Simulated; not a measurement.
A CCSD(T) single point on CH$_{4}$ClNO$_{2}$W, SMILES `C[N]=[W](=[O])([OH])[Cl]`.

```yaml
crystal:
  periodic: [false, false, false]
  atoms:
    - {symbol: C, position_ang: [-0.118999, -1.336266, 1.191987]}
    - {symbol: N, position_ang: [-0.013404, -0.120607, 0.469141]}
    - {symbol: W, position_ang: [-0.295635, 0.929977, -0.889815]}
    - {symbol: O, position_ang: [-1.112624, 0.032118, -2.085418]}
    - {symbol: O, position_ang: [1.371571, 1.501061, -1.563298]}
    - {symbol: Cl, position_ang: [-1.616529, 2.649231, -0.166402]}
    - {symbol: H, position_ang: [0.875357, -1.694178, 1.476765]}
    - {symbol: H, position_ang: [-0.617771, -2.113429, 0.602930]}
    - {symbol: H, position_ang: [-0.689672, -1.173116, 2.111661]}
    - {symbol: H, position_ang: [2.217705, 1.325209, -1.147553]}
basis:
  gaussian: {orbitals: def2-SVP}
correlation: {method: ccsd_t}
```

```sh
$ dft run in.yaml --threads 4 --pin off --events-out ev --progress --plain --max-ram 11315MiB
```

Log, shortened:

```
Functional definition: HF
1224 factors; integrals over basis functions are off by at most 1.3e-3 eV
mean field evaluation 1: about -20942.8514 eV, gradient 7.2e1 eV
mean field evaluation 2: about -20943.0732 eV, gradient 7.2e1 eV
mean field evaluation 4: about -20953.4587 eV, gradient 9.3e0 eV
mean field evaluation 8: about -20953.6836 eV, gradient 1.1e0 eV
mean field evaluation 16: about -20953.6897 eV, gradient 1.2e-6 eV
mean field -20953.68966592 eV, -770.0338923017 hartree, gradient 5.6e-6 eV, S^2 0.000000; 0 other end points of the search recorded, 0 dependent functions left out
9 core orbitals not correlated: weight in the atoms' cores, before any rotation towards them, 1.000 or more for the frozen orbitals, at most 0.000 for the correlated occupied ones
reference -20953.68966592 eV, -770.0338923017 hartree; 23, 23 occupied and 94, 94 virtual orbitals, 1224 factors
second order -33.14273480 eV of doubles, -0.00000000 eV of singles
cycle   1  -30.24566864 eV  change     2.9e0 eV  update   2.8e-1
cycle   2  -31.84556032 eV  change    -1.6e0 eV  update   1.8e-1
cycle   3  -32.19944805 eV  change   -3.5e-1 eV  update   3.7e-2
cycle   4  -32.22844190 eV  change   -2.9e-2 eV  update   1.6e-2
cycle   5  -32.21375527 eV  change    1.5e-2 eV  update   5.0e-3
cycle   6  -32.21559004 eV  change   -1.8e-3 eV  update   2.3e-3
cycle   7  -32.21590818 eV  change   -3.2e-4 eV  update   9.3e-4
cycle   8  -32.21494442 eV  change    9.6e-4 eV  update   6.0e-4
cycle   9  -32.21518086 eV  change   -2.4e-4 eV  update   2.1e-4
cycle  10  -32.21538858 eV  change   -2.1e-4 eV  update   1.2e-4
cycle  11  -32.21522762 eV  change    1.6e-4 eV  update   4.6e-5
cycle  12  -32.21514773 eV  change    8.0e-5 eV  update   2.4e-5
cycle  13  -32.21521128 eV  change   -6.4e-5 eV  update   7.4e-6
cycle  14  -32.21519622 eV  change    1.5e-5 eV  update   3.3e-6
perturbative correction -1.47046012 eV, -0.0540384128 hartree
Total energy: -20987.37532227 eV, -771.2718173393 hartree
```

Hardware: 4 threads of an Intel Xeon 6975P-C on a shared host. Wall time 8 s, peak host memory 0.96 GiB.

MP2 recovers 98.4 % of the CCSD(T) correlation energy and the triples give 4.4 %; T1 = 0.0199.
